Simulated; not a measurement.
Spin states of KCl, started from a rough parent molecule geometry. Each multiplicity (1, 3) was relaxed separately, from its own PBE0/def2-TZVP geometry; that of the singlet:

```xyz
2

K     -0.8372    -0.7110    -0.7715
Cl     0.8372     0.7110     0.7715
```

Charge 0. Energies are electronic, without zero-point terms. Runs at multiplicity 5 are not shown (unconverged, doubtful or too high), so this orders the listed states alone. The multiplicity alone is fixed; the spatial state is the one that the search reached.

Results with frozen-core CCSD(T)/def2-TZVP (unrestricted):

| state | ΔE (kcal/mol) | <S²> of the reference | point group | bonding | Hessian |
|---|---|---|---|---|---|
| singlet | 0.0 | 0.00 | C∞v | same bonds | minimum |
| triplet | 93.8 | 2.01 | C∞v | separated K + Cl (closest contact K···Cl 5.2 Å) | shallow minimum of a very loose contact (lowest mode 10 cm⁻¹) |

- singlet: Distances (Å): K1–Cl2 2.713.
- triplet: Shortest distance (Å): K1···Cl2 5.24.

Frozen core orbitals: 10, fewer than the noble-gas cores hold.
triplet: Which piece holds the spin is not read from the run.
triplet: Distances between the pieces and their soft modes are only loosely converged.
